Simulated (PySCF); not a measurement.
A calculated (revPBE, PySCF 2.14, aug-cc-pwCVTZ-DK3 with one added diffuse shell each of s, d, f type, scalar relativity by spin-free X2C-1e) atom or ion has these occupied shells.

```tsv
shell	electrons	orbital energy (eV)	rms radius, mean of both spins (bohr)
1s α	1	-92837.4	0.0175
1s β	1	-92837.3	0.0175
2s α	1	-16764.8	0.0706
2s β	1	-16764.8	0.0706
2p α	3	-14388.9	0.0654
2p β	3	-14388.9	0.0654
3s α	1	-4078.9	0.180
3s β	1	-4078.9	0.180
3p α	3	-3398.2	0.183
3p β	3	-3398.2	0.183
3d α	5	-2687.5	0.168
3d β	5	-2687.4	0.168
4s α	1	-956.59	0.393
4s β	1	-956.52	0.393
4p α	3	-731.89	0.420
4p β	3	-731.82	0.420
4d α	5	-468.10	0.445
4d β	5	-468.01	0.445
4f α	7	-183.36	0.468
4f β	7	-183.27	0.468
5s α	1	-181.20	0.858
5s β	1	-181.02	0.858
5p α	3	-116.86	0.974
5p β	3	-116.66	0.974
5d α	5	-43.318	1.25
5d β	5	-42.724	1.25
6s α	1	-26.647	2.12
6p α	3	-14.528	2.73
6p β	1	-12.622	2.73
```

Problem. Name the element and its charge.

Solution. Po⁺ (polonium, charge +1), in [Xe] 4f14 5d10 6s1 6p4, high-spin 4P determinant (an excited configuration).
